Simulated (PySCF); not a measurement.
Compound: C3H6BN.
Atom-mapped SMILES: `[CH3:1][C:2]#[C:3][BH:4][NH2:5]` (hydrogens: H6, H7, H8 on C1; H9 on B4; H10, H11 on N5)

Computed by this run: PBE0-D3(BJ)/def2-SVP geometry optimisation, gas phase in PySCF; density fitting, grid level 1; the optimiser is geomeTRIC in internal coordinates, started from a GFN2-xTB structure with every atom displaced at random (about 0.01 Å).

Step 1: E = -5364.5467 eV
```
atom  x, y, z in Å  |  force x, y, z in eV/Å
C1      2.4317    0.5085    0.1721    0.273  -0.287   0.189
C2      1.0654    0.0323    0.0846    0.055   0.073  -0.024
C3     -0.0858   -0.3569   -0.0052   -0.414  -0.143   0.049
B4     -1.5351   -0.8607   -0.1491    0.369  -0.008  -0.257
N5     -2.5625    0.0290   -0.4524   -0.070  -0.182   0.114
H6      2.9021    0.5335   -0.8247   -0.011  -0.004   0.026
H7      2.4822    1.5227    0.5920   -0.017   0.089   0.020
H8      3.0481   -0.1535    0.8181   -0.164   0.181  -0.201
H9     -1.7902   -2.0468   -0.0873   -0.011   0.106   0.105
H10    -3.5181   -0.2714   -0.5831   -0.030   0.016   0.000
H11    -2.4200    1.0233   -0.5419    0.021   0.157  -0.021
```

Step 2: E = -5364.5553 eV
```
atom  x, y, z in Å  |  force x, y, z in eV/Å
C1      2.4429    0.5015    0.1784    0.046  -0.044   0.075
C2      1.0701    0.0410    0.0767   -0.013   0.012  -0.023
C3     -0.0839   -0.3425   -0.0226   -0.116   0.053  -0.043
B4     -1.5242   -0.8438   -0.1786    0.061  -0.103  -0.006
N5     -2.5814    0.0212   -0.4533    0.055   0.084   0.035
H6      2.9223    0.5203   -0.8133   -0.008   0.003  -0.005
H7      2.4972    1.5195    0.5960   -0.007  -0.001  -0.011
H8      3.0431   -0.1609    0.8247   -0.029   0.021  -0.030
H9     -1.7716   -2.0251   -0.0794   -0.003  -0.013   0.021
H10    -3.5368   -0.2924   -0.5564    0.024  -0.020  -0.004
H11    -2.4598    1.0212   -0.5491   -0.010   0.008  -0.008
```

Question: Estimate the geometry and energy of step 3. (The exact step hangs on the optimiser's Hessian estimate; all steps are aligned on step 2, rigid shifts and turns removed.)

Answer: E = -5364.5551 eV, largest force 0.189 eV/Å
```
atom  x, y, z in Å  |  force x, y, z in eV/Å
C1      2.4318    0.5036    0.1792   -0.065   0.084  -0.023
C2      1.0590    0.0436    0.0658   -0.028  -0.016  -0.002
C3     -0.0929   -0.3467   -0.0368    0.185  -0.029  -0.027
B4     -1.5215   -0.8648   -0.1881   -0.013   0.115   0.070
N5     -2.5605    0.0261   -0.4486   -0.094  -0.015  -0.013
H6      2.9168    0.5229   -0.8095    0.004   0.004  -0.012
H7      2.4807    1.5235    0.5949    0.005  -0.029  -0.012
H8      3.0255   -0.1566    0.8265    0.037  -0.056   0.056
H9     -1.7777   -2.0420   -0.0713   -0.011  -0.004  -0.024
H10    -3.5208   -0.2747   -0.5428   -0.019   0.026  -0.017
H11    -2.4224    1.0252   -0.5464   -0.001  -0.080   0.004
```

The energy changes by +0.0002 eV. The first-order estimate −F·Δx gives -0.0061 eV and the mean of the old and new forces, exact on a quadratic surface, +0.0003 eV. The step makes an angle of 69° with the force vector and moves no atom by more than 0.038 Å.

What follows is the cost of the whole optimisation. The run took 15 s of wall time on one thread of an Arm Neoverse V2, on a shared host, and the process peaked at 0.39 GiB of memory.
